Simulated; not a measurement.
Born–Oppenheimer molecular dynamics of H4O3Si (8 atoms, charge 0, multiplicity 1). It starts at the highest image of a converged band. Of that band: Beside the main top the profile has a ripple of under 15 meV (maxima at images 1, 4), which may be a very shallow well or noise. Neighbouring images differ by up to 2.7 eV, so the band resolves the path poorly. A vibrational analysis at the climbing image gives one clearly imaginary mode, 1244i cm⁻¹: a first-order saddle point.

All numbers below come from RKS PBE/def2-SVP.

```
ensemble                      : NVE (velocity Verlet)
time step                     : 0.5 fs
steps asked                   : 200
starting velocities drawn for : 100 K
seed                          : 10433
```

First frame:

```xyz
8
Properties=species:S:1:pos:R:3
Si -0.357 -0.024 0.545
H 0.957 -0.025 1.503
O 1.547 0.071 0.316
H 1.845 -0.848 0.127
O -0.919 1.346 -0.235
H -1.007 1.239 -1.203
O -0.647 -1.358 -0.467
H -1.191 -2.049 -0.049
```

**Question.** What does the run give?

**Answer.** All steps were run.

```json
{"steps done": "200", "time covered": "100 fs", "mean temperature over the second half": "1892 K", "spread of the potential energy over the second half": "55.5 meV per atom", "mean potential energy of the second half above the start": "-173.8 meV per atom"}
```

The conserved energy stayed within 0.7 meV per atom of its start (net change -0.076 meV per atom), so the integration is sound. The kinetic energy rose, since the run started high on the potential surface and went downhill. A run of 0.1 ps of so small a system gives no equilibrium averages. The orbitals stay closed-shell, which can raise the energy where a bond breaks towards radicals; this wasn't checked here.

**Question.** What happens to the structure?

**Answer.** Between its relaxed ends the band would form H2–O3 and break Si1–H2, Si1–O3. These pairs go: H2–O3 1.33 → 2.91 Å, Si1–H2 1.63 → 1.63 Å, Si1–O3 1.92 → 1.82 Å. In the last frame they stand as before the step (other bonds may differ from the relaxed reactants and products). These pairs come and go: their bonding changes 6 times, last at 72 of 100 fs, so the outcome isn't settled. It ends as one piece, H4O3Si. Pairs count as bonded within 1.25 times the sum of covalent radii (0.12 Å more for H–H). Another seed would give other details.

**Question.** How do temperature and energy run in time?

**Answer.** 
```
time (fs)  T (K)  potential energy less start (eV)  conserved less start (meV/atom)
        0    100                             0.000                             0.00
        8     68                             0.025                             0.04
       16    542                            -0.341                             0.15
       24   3136                            -2.357                            -0.32
       32   1489                            -1.077                            -0.03
       40    876                            -0.599                             0.31
       48   1936                            -1.424                             0.01
       56   2796                            -2.095                            -0.51
       64   1382                            -0.995                            -0.10
       72   2077                            -1.534                            -0.07
       80   2192                            -1.623                            -0.07
       88   1087                            -0.765                             0.09
       96   2283                            -1.694                            -0.05
```

The run took 6.8 min on 1 thread of Arm Neoverse V1, with other jobs on the host, peak memory 0.14 GiB.
